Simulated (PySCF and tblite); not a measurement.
The numbers below are computed, except where a source is named.
2 E/Z isomers of C6H7F, numbered alike:

```csv
isomer,SMILES,descriptors
A,[CH:1]#[C:2]/[CH:3]=[C:4](\[F:5])[CH2:6][CH3:7],3=4 Z
B,[CH:1]#[C:2]/[CH:3]=[C:4](/[F:5])[CH2:6][CH3:7],3=4 E
```

Each isomer is a Boltzmann average at 298.15 K over at most 5 conformers: GFN2-xTB geometries, energies B3LYP/def2-SVP (IEF-PCM, dimethylsulfoxide) (D3(BJ) added where defined), GIAO shieldings B97-2/pcSseg-1 (IEF-PCM, dimethylsulfoxide), GFN2-xTB thermal terms. Programs: PySCF with density fitting and tblite.

(1) What shifts does each isomer give (ppm)?

(2) Which carbons tell the isomers apart best?

Shifts are unscaled: against experiment ¹³C can be off by 15 ppm or more and ¹H by 0.8 ppm.

Answers

(1) 
A: ¹H (against TMS): 5.12 (H3, 1H), 3.14 (H1, 1H), 2.53 (H6, 2H), 1.22 (H7, 3H). ¹³C (against TMS): 187.7 (C4), 89.2 (C1), 87.8 (C3), 79.9 (C2), 32.0 (C6), 14.2 (C7).

B: ¹H (against TMS): 5.47 (H3, 1H), 3.22 (H1, 1H), 2.79 (H6, 2H), 1.33 (H7, 3H). ¹³C (against TMS): 190.2 (C4), 90.8 (C3), 90.4 (C1), 81.1 (C2), 30.4 (C6), 15.6 (C7).

(2) C3: 87.8 in A, 90.8 in B; C4: 187.7 in A, 190.2 in B ppm.

Timing: the calculation behind this (14 atoms in its input) took 4.2 min of wall time on one thread of Intel Xeon 6975P-C, with a peak memory of 0.9 GiB. The host was shared, so the time is rough.
